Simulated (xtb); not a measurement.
xtb input:

```bash
xtb mol.xyz --gfn 1 --sp --chrg -1 --uhf 0
```
mol.xyz:
```
7

C     -0.95273326    -0.39101067     0.05280863
C      0.45723761    -0.10827798     0.51663460
Cl     1.25883918    -1.79896242     0.05950799
Cl     1.14772050     1.09116141    -0.77441006
Cl    -2.08758265     0.98740733     0.53967869
H     -1.11745911    -0.49839477    -1.02245373
H     -1.33217657    -1.25918047     0.58459201
```

**Question.** Predict the final energy.

**Answer.** -18.25221 Eh (GFN1-xTB).
